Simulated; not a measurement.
Hg4+, configuration [Kr] 4d10 4f14 5s2 5p4 5d8 6p2 (not the ground configuration).

Calculated with a radial shooting solver on a logarithmic mesh with Libxc functionals: non-relativistic Kohn-Sham, BLYP, spin-polarised, spherical densities, point nucleus; open shells are filled with parallel spins first (spin-orbit coupling, left out, can overturn this in heavy ions); relativity is left out, which matters for an element this heavy.

Energy parts (hartree):
total: -18403.6799
kinetic: 18400.0517
electron-nucleus: -43642.3071
Hartree: 7185.7811
exchange-correlation: -347.2056

Orbitals (lengths in bohr, moments of r in powers of bohr; r(90%) holds 90 % of the orbital's charge):
orbital,occ.,eigenvalue (hartree),<r>,<r^4>,r(90%),<1/r>
1s up,1,-2759.746,0.01892,5.766e-07,0.0336,79.45
1s down,1,-2759.734,0.01892,5.766e-07,0.0336,79.45
2s up,1,-464.1038,0.07966,0.00009259,0.122,18.71
2s down,1,-464.0887,0.07966,0.00009259,0.122,18.71
2p up,3,-446.5597,0.06730,0.00005792,0.109,18.75
2p down,3,-446.5426,0.06730,0.00005792,0.109,18.75
3s up,1,-111.1687,0.2008,0.003135,0.293,7.259
3s down,1,-111.1577,0.2008,0.003135,0.293,7.259
3p up,3,-102.8674,0.1912,0.002767,0.284,7.215
3p down,3,-102.8546,0.1912,0.002767,0.284,7.215
3d up,5,-87.36833,0.1669,0.001835,0.258,7.149
3d down,5,-87.35333,0.1669,0.001835,0.258,7.149
4s up,1,-25.75568,0.4411,0.06892,0.630,3.182
4s down,1,-25.73376,0.4410,0.06876,0.630,3.182
4p up,3,-22.15341,0.4447,0.07402,0.643,3.096
4p down,3,-22.12983,0.4445,0.07378,0.643,3.096
4d up,5,-15.51879,0.4513,0.08674,0.671,2.916
4d down,5,-15.49204,0.4509,0.08618,0.670,2.917
4f up,7,-6.59081,0.4702,0.1371,0.748,2.584
4f down,7,-6.55763,0.4685,0.1340,0.743,2.590
5s up,1,-5.80825,0.9775,1.620,1.39,1.361
5s down,1,-5.67037,0.9773,1.627,1.39,1.363
5p up,3,-4.60397,1.044,2.181,1.50,1.263
5p down,1,-4.46591,1.046,2.206,1.50,1.263
5d up,5,-2.63020,1.254,4.991,1.85,1.036
5d down,3,-2.50108,1.263,5.192,1.87,1.028
5f up,0,-0.88336,2.345,69.71,3.61,0.5382
5f down,0,-0.80485,2.475,88.36,3.84,0.5094
6s up,0,-1.74094,2.182,38.83,3.07,0.5866
6s down,0,-1.66110,2.202,40.68,3.11,0.5816
6p up,2,-1.41407,2.429,60.18,3.43,0.5244
6p down,0,-1.33984,2.467,64.76,3.50,0.5170
6d up,0,-0.92560,3.105,164.1,4.41,0.4119
7p up,0,-0.67260,4.615,757.7,6.42,0.2819

The highest occupied level is 6p up at -38.479 eV. The configuration is held as typed, so some empty levels lie below it. Virial ratio -V/T = 2.00020. The density falls to 0.001 e/bohr^3 at r = 3.84 bohr. Spin moment in Bohr magnetons: 6.

Cost: the calculation behind this took 0.26 s (wall time) on one thread (processor not recorded).
